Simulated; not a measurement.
Species: Cf. Configuration: [Rn] 5f10 7s2.

Method: scalar-relativistic Kohn-Sham, LDA (Slater exchange, Perdew-Wang correlation), spin-polarised, spherical densities, finite nucleus; open shells are filled with parallel spins first (spin-orbit coupling, left out, can overturn this in heavy ions); Fermi nuclear charge, rms radius 5.84 fm (estimated from 0.836 A^(1/3) + 0.57 fm); hard spherical wall at 2.5 bohr; computed with a radial shooting solver on a logarithmic mesh with Libxc functionals.

Energy parts (eV):
| part | energy |
|---|---|
| total | -894930.68 |
| kinetic | 1082704.96 |
| electron-nucleus | -2297935.02 |
| Hartree | 334367.51 |
| exchange-correlation | -14068.13 |

Orbitals (lengths in bohr, moments of r in powers of bohr; r(max) is where P^2 peaks; r(90%) holds 90 % of the orbital's charge):
\begin{tabular}{lrrrrrr}
orbital & occ. & eigenvalue (eV) & r(max) & r(90%) & <r> & <r^2> \\ \hline
1s down & 1 & -135342.3 & 0.007219 & 0.0231 & 0.01241 & 0.0002182 \\
1s up & 1 & -135342.3 & 0.007219 & 0.0231 & 0.01241 & 0.0002182 \\
2s up & 1 & -25905.28 & 0.04373 & 0.0815 & 0.05202 & 0.003231 \\
2s down & 1 & -25905.25 & 0.04373 & 0.0815 & 0.05202 & 0.003231 \\
2p up & 3 & -21018.57 & 0.03807 & 0.0809 & 0.04937 & 0.002993 \\
2p down & 3 & -21018.54 & 0.03807 & 0.0809 & 0.04937 & 0.002993 \\
3s up & 1 & -6638.387 & 0.1243 & 0.198 & 0.1344 & 0.02072 \\
3s down & 1 & -6637.904 & 0.1243 & 0.198 & 0.1344 & 0.02072 \\
3p up & 3 & -5301.527 & 0.1287 & 0.210 & 0.1401 & 0.02280 \\
3p down & 3 & -5301.022 & 0.1287 & 0.210 & 0.1401 & 0.02280 \\
3d up & 5 & -4248.754 & 0.1055 & 0.198 & 0.1279 & 0.01909 \\
3d down & 5 & -4248.343 & 0.1055 & 0.198 & 0.1279 & 0.01909 \\
4s up & 1 & -1719.202 & 0.2759 & 0.413 & 0.2892 & 0.09437 \\
4s down & 1 & -1718.845 & 0.2759 & 0.413 & 0.2892 & 0.09437 \\
4p up & 3 & -1283.586 & 0.2980 & 0.453 & 0.3143 & 0.1121 \\
4p down & 3 & -1283.256 & 0.2980 & 0.453 & 0.3143 & 0.1121 \\
4d up & 5 & -883.2501 & 0.3005 & 0.480 & 0.3250 & 0.1214 \\
4d down & 5 & -882.8864 & 0.3005 & 0.480 & 0.3250 & 0.1214 \\
4f up & 7 & -472.8562 & 0.2575 & 0.486 & 0.3160 & 0.1162 \\
4f down & 7 & -472.3491 & 0.2576 & 0.486 & 0.3160 & 0.1161 \\
5s up & 1 & -361.2970 & 0.5640 & 0.833 & 0.5908 & 0.3903 \\
5s down & 1 & -359.7635 & 0.5636 & 0.832 & 0.5901 & 0.3894 \\
5p up & 3 & -222.8933 & 0.6308 & 0.954 & 0.6705 & 0.5050 \\
5p down & 3 & -220.9922 & 0.6302 & 0.953 & 0.6696 & 0.5037 \\
5d up & 5 & -88.6115 & 0.7076 & 1.14 & 0.7841 & 0.6996 \\
5d down & 5 & -86.4316 & 0.7065 & 1.14 & 0.7832 & 0.6985 \\
6s up & 1 & -24.3840 & 1.208 & 1.78 & 1.278 & 1.793 \\
6s down & 1 & -22.4366 & 1.211 & 1.78 & 1.282 & 1.803 \\
6p up & 3 & 10.0275 & 1.430 & 1.94 & 1.436 & 2.236 \\
6p down & 3 & 11.6364 & 1.436 & 1.94 & 1.440 & 2.249 \\
5f up & 7 & 31.1440 & 0.8960 & 1.68 & 1.097 & 1.381 \\
5f down & 3 & 33.2984 & 0.8959 & 1.69 & 1.101 & 1.393 \\
6d up & 0 & 50.2096 & 1.658 & 2.05 & 1.553 & 2.618 \\
6d down & 0 & 51.5048 & 1.663 & 2.05 & 1.557 & 2.628 \\
7s up & 1 & 85.8685 & 1.921 & 2.15 & 1.563 & 2.755 \\
7s down & 1 & 87.1385 & 1.923 & 2.15 & 1.562 & 2.753 \\
6f up & 0 & 105.2429 & 1.857 & 2.12 & 1.486 & 2.560 \\
6f down & 0 & 106.4985 & 1.861 & 2.12 & 1.484 & 2.555 \\
7p up & 0 & 123.7559 & 1.993 & 2.17 & 1.528 & 2.673 \\
7p down & 0 & 125.0891 & 1.995 & 2.17 & 1.526 & 2.669 \\
\end{tabular}

The highest occupied level is 7s down at 87.138 eV. The configuration is held as typed, so some empty levels lie below it. Summed over all electrons, <r^2> = 51.30 bohr^2, which gives a Langevin (diamagnetic) susceptibility term of -40.6 x 10^-6 cm^3/mol. The density falls to 0.001 e/bohr^3 at r = 2.45 bohr.

The run behind this took 0.33 s on one thread (processor not recorded).
